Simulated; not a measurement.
Cost and result up the ladder for Cu(NCMe)H (C₂H₄CuN) (8 atoms). Charge 0, multiplicity 1. Geometry: B3LYP-D4/def2-SVP.

```xyz
8

Cu   -1.7297   -2.2040    0.3372
N    -0.5766   -0.7218    0.1107
C     0.1350    0.1795   -0.0274
C     1.0298    1.3125   -0.2008
H     1.7897    1.0797   -0.9622
H     1.5357    1.5423    0.7493
H     0.4601    2.1970   -0.5244
H    -2.6441   -3.3852    0.5176
```

The program on 4 threads of Arm Neoverse V2 on a shared host. Times are rough, and most runs start from the orbitals of an earlier one. ωB97X-V/def2-TZVP serves as the yardstick here, not as an exact answer. Differences are given only for rows in sets of like size (and for xTB, whose basis is part of the method), since another set adds its own error. Binding counts from free atoms at the same level (Cu doublet, N quartet, C triplet, H doublet; other spins of the atoms weren't run), without zero-point energy or a counterpoise term.

The 6-31G sets use Cartesian d functions. LC-ωPBE has ω = 0.4 bohr⁻¹. B3LYP takes the VWN-RPA correlation. Correlated methods freeze 12 core orbitals.

Correlated methods converge slowly with the basis.

| level | functions | wall time |
| --- | --- | --- |
| HF/6-31G | 64 | 0.25 s |
| PBE-D4/def2-SVP | 93 | 0.6 s |
| B3LYP-D4/6-31G | 64 | 0.65 s |
| HF/def2-TZVP | 162 | 0.75 s |
| revPBE-D4/def2-TZVP | 162 | 1.1 s |
| LC-ωPBE/def2-TZVP | 162 | 1.3 s |
| PBE-D4/def2-TZVPD | 195 | 1.5 s |
| BHLYP-D4/def2-TZVP | 162 | 1.5 s |
| CAM-B3LYP-D4/def2-TZVP | 162 | 1.5 s |
| PBE0-D4/def2-TZVPD | 195 | 1.7 s |
| PBE0-D4/def2-TZVP (with forces) | 162 | 2 s |
| r2SCAN-D4/def2-TZVP | 162 | 2.1 s |
| ωB97X-V/def2-TZVP | 162 | 3.9 s |
| CCSD(T)/def2-TZVPP | 213 | 55 s |

Question: Estimate what each level gives for the binding energy per atom (eV).

Answer: 
```tsv
level	binding energy per atom (eV)	difference from ωB97X-V/def2-TZVP (eV)	remarks
HF/6-31G	2.58	–	–
PBE-D4/def2-SVP	4.05	–	–
B3LYP-D4/6-31G	3.87	–	–
HF/def2-TZVP	2.60	-1.24	–
revPBE-D4/def2-TZVP	3.86	0.03	–
LC-ωPBE/def2-TZVP	3.82	-0.01	–
PBE-D4/def2-TZVPD	3.98	0.15	–
BHLYP-D4/def2-TZVP	3.66	-0.17	–
CAM-B3LYP-D4/def2-TZVP	3.85	0.02	–
PBE0-D4/def2-TZVPD	3.84	0.00	–
PBE0-D4/def2-TZVP (with forces)	3.83	0.00	–
r2SCAN-D4/def2-TZVP	3.86	0.03	–
ωB97X-V/def2-TZVP	3.83	0.00	–
CCSD(T)/def2-TZVPP	3.73	-0.10	test for broken spin undecided
```
